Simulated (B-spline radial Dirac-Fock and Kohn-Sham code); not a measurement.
Method: one-electron (LDA, Dirac) transition rates at Dirac-Fock energies. Computed with a B-spline atomic structure program. Free neutral atoms.

Q: Order these holes by fluorescence yield, smallest first.
A. Mc L3 (2p3/2)
B. Rf M4 (3d3/2)
C. Am M5 (3d5/2)
D. Ce M5 (3d5/2)
E. Ru L3 (2p3/2)

A: D (0.00109), E (0.0446), C (0.0512), B (0.0764), A (0.620).
